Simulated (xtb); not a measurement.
xtb input (GFN1-xTB):

```bash
xtb mol.xyz --gfn 1 --sp --chrg 0 --uhf 1
```
mol.xyz:
```
3

La     0.33194215    -0.00544497     0.39475573
Cl     1.10912084     0.37139276    -2.05737927
Cl    -2.22210335    -0.35313609     0.73378653
```

End of the output:

```
         :::::::::::::::::::::::::::::::::::::::::::::::::::::
         ::                     SUMMARY                     ::
         :::::::::::::::::::::::::::::::::::::::::::::::::::::
         :: total energy              -9.360957716111 Eh    ::
         :: gradient norm              0.020534467510 Eh/a0 ::
         :: HOMO-LUMO gap              0.421712658011 eV    ::
         ::.................................................::
         :: SCC energy                -9.359954691296 Eh    ::
         :: -> electrostatic           0.059774015122 Eh    ::
         :: repulsion energy           0.000128048247 Eh    ::
Note: The following floating-point exceptions are signalling: IEEE_INVALID_FLAG IEEE_UNDERFLOW_FLAG IEEE_DENORMAL
normal termination of xtb
         :: dispersion energy         -0.001131073062 Eh    ::
         :: halogen bond corr.         0.000000000000 Eh    ::
         :: add. restraining           0.000000000000 Eh    ::
         :: total charge              -0.000000000000 e     ::
         :::::::::::::::::::::::::::::::::::::::::::::::::::::

           -------------------------------------------------
          |                Property Printout                |
           -------------------------------------------------

    * Orbital Energies and Occupations

         #    Occupation            Energy/Eh            Energy/eV
      -------------------------------------------------------------
         1        2.0000           -0.9123752             -24.8270
         2        2.0000           -0.8963741             -24.3916
         3        2.0000           -0.4957186             -13.4892
         4        2.0000           -0.4803936             -13.0722
         5        2.0000           -0.4752137             -12.9312
         6        2.0000           -0.4733305             -12.8800
         7        2.0000           -0.4645280             -12.6405
         8        2.0000           -0.4640348             -12.6270
         9        0.9994           -0.3871235             -10.5342 (HOMO)
        10        0.0001           -0.3716258             -10.1125 (LUMO)
        11        0.0001           -0.3715484             -10.1103
        12        0.0001           -0.3715451             -10.1103
        13        0.0001           -0.3714763             -10.1084
        14        0.0000           -0.3693171             -10.0496
        15                         -0.1912875              -5.2052
        16                         -0.0382937              -1.0420
        17                         -0.0203985              -0.5551
        18                         -0.0196679              -0.5352
        19                         -0.0196504              -0.5347
        20                         -0.0196067              -0.5335
       ...                                ...                  ...
        27                          0.1335833               3.6350
      -------------------------------------------------------------
                  HL-Gap            0.0154977 Eh            0.4217 eV
             Fermi-level           -0.4027930 Eh          -10.9606 eV

  Mulliken/CM5 charges         n(s)   n(p)   n(d)
     1La    0.88144  1.08748   1.192  0.812  0.114
     2Cl   -0.44072 -0.54374   1.833  5.608 -0.001
     3Cl   -0.44072 -0.54374   1.833  5.608 -0.001

Wiberg/Mayer (AO) data.
largest (>0.10) Wiberg bond orders for each atom

 ---------------------------------------------------------------------------
     #   Z sym  total        # sym  WBO       # sym  WBO       # sym  WBO
 ---------------------------------------------------------------------------
     1  57 La   1.812 --     3 Cl   0.906     2 Cl   0.906
     2  17 Cl   0.973 --     1 La   0.906
     3  17 Cl   0.973 --     1 La   0.906
 ---------------------------------------------------------------------------

Topologies differ in total number of bonds
Writing topology from bond orders to xtbtopo.mol

 dipole moment from electron density (au)
     X       Y       Z
   1.1285  -0.0185   1.3421  total (Debye):    4.457

           -------------------------------------------------
          | TOTAL ENERGY               -9.360957716111 Eh   |
          | GRADIENT NORM               0.020534467510 Eh/α |
          | HOMO-LUMO GAP               0.421712658011 eV   |
           -------------------------------------------------

------------------------------------------------------------------------
------------------------------------------------------------------------
 total:
 SCF:
```
